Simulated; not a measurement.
Pa4+, 87 electrons, occupied as [Rn] 5f1. Method: Dirac Kohn-Sham, BLYP, spin-unpolarised, spherical densities, point nucleus; open shells fill j = l - 1/2 first; computed with a radial shooting solver on a logarithmic mesh with Libxc functionals.

Normalised radial functions P(r) = r R(r) (large component), r in bohr:

r,5d5/2,5f5/2
0.0006383,0.0000,0.0000
0.0007431,0.0000,0.0000
0.0008582,0.0000,0.0000
0.0009912,0.0000,0.0000
0.001154,0.0000,0.0000
0.001333,0.0000,0.0000
0.001539,0.0000,0.0000
0.001792,0.0001,0.0000
0.002069,0.0001,0.0000
0.00239,0.0002,0.0000
0.002782,0.0003,0.0000
0.003213,0.0004,0.0000
0.00374,0.0006,0.0000
0.004319,0.0009,0.0000
0.004988,0.0013,0.0000
0.005807,0.0020,0.0000
0.006707,0.0030,0.0000
0.007746,0.0044,0.0001
0.009017,0.0066,0.0001
0.01041,0.0097,0.0002
0.01203,0.0140,0.0002
0.014,0.0207,0.0004
0.01617,0.0296,0.0007
0.01867,0.0418,0.0011
0.02174,0.0596,0.0019
0.02511,0.0823,0.0031
0.029,0.1119,0.0049
0.03376,0.1518,0.0080
0.03898,0.1982,0.0125
0.04502,0.2526,0.0194
0.05241,0.3161,0.0303
0.06053,0.3769,0.0453
0.07047,0.4329,0.0677
0.08138,0.4665,0.0967
0.09398,0.4672,0.1346
0.1094,0.4165,0.1847
0.1264,0.3090,0.2406
0.1459,0.1416,0.3014
0.1699,-0.0863,0.3641
0.1962,-0.3205,0.4125
0.2266,-0.5273,0.4387
0.2638,-0.6589,0.4292
0.3046,-0.6545,0.3745
0.3518,-0.5012,0.2702
0.4096,-0.1902,0.1088
0.473,0.1974,-0.0823
0.5463,0.6021,-0.2929
0.636,0.9603,-0.5115
0.7345,1.1678,-0.6905
0.8482,1.2171,-0.8215
0.9875,1.1120,-0.8950
1.14,0.9116,-0.9016
1.328,0.6591,-0.8498
1.533,0.4343,-0.7576
1.771,0.2556,-0.6380
2.061,0.1278,-0.4986
2.381,0.0576,-0.3692
2.749,0.0222,-0.2543
3.201,0.0067,-0.1570
3.696,0.0018,-0.0899
4.269,0.0004,-0.0454
4.97,0.0001,-0.0188
5.739,0.0000,-0.0069

5d5/2: eigenvalue -126.76 eV, 2 radial nodes at r = 0.161, 0.441 bohr, <r> = 0.916 bohr, 90 % of the charge inside 1.33 bohr. 5f5/2: eigenvalue -37.922 eV, 1 radial node at r = 0.446 bohr, <r> = 1.38 bohr, 90 % of the charge inside 2.17 bohr.

Timing: the run behind this took 0.16 s on one thread (processor not recorded).
